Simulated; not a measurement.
Consider the isomerisation: `C[O][Al]([NH2])[SiH3]` → `[OH][AlH][CH2]N[SiH3]`.

Computed with an electronic-structure code on PBE0-D4/def2-TZVP structures; ΔE is electronic, products minus reactants. CCSD(T)/CBS is the MP2 limit (def2-TZVPP, def2-QZVPP) plus CCSD(T) − MP2 in def2-TZVPP, frozen cores. DFT in def2-TZVPP. Each species was taken in one conformer, which may not be the lowest.

CCSD(T)/CBS gives +50.4 kJ/mol.

Question: Another level gave +57.1 kJ/mol. Which?
A. ωB97X-V/def2-TZVPP
B. ωB97M-V/def2-TZVPP
C. r2SCAN-D4/def2-TZVPP
D. PBE/def2-TZVPP

Answer: C. r2SCAN-D4 57.1, ωB97M-V 43.1, ωB97X-V 52.7, PBE 63.1 kJ/mol.

Largest T1 diagnostic among the species: 0.013.

From PBE to PBE0 (25 % exact exchange), in def2-TZVPP and without D4, ΔE moves by −3.1 kJ/mol. In def2-TZVPP, CCSD(T) changes the Hartree–Fock value by −11.9 kJ/mol (the triples alone add −1.8 kJ/mol) and MP2 changes it by −22.0 kJ/mol.

CCSD(T)/CBS has its own doubt, a few kJ/mol and more with outer-core shells, so smaller differences from it don't rank the levels.

Wall-clock times of runs on species here (13 atoms): PBE0-D4/def2-TZVPP single point (2 runs), 4.1 to 4.6 s each; CCSD(T)/def2-TZVPP single point (2 runs), 4.2 to 4.9 min each. They ran on 4 threads of Arm Neoverse V1. The hosts were shared with other jobs. The program was a development build.
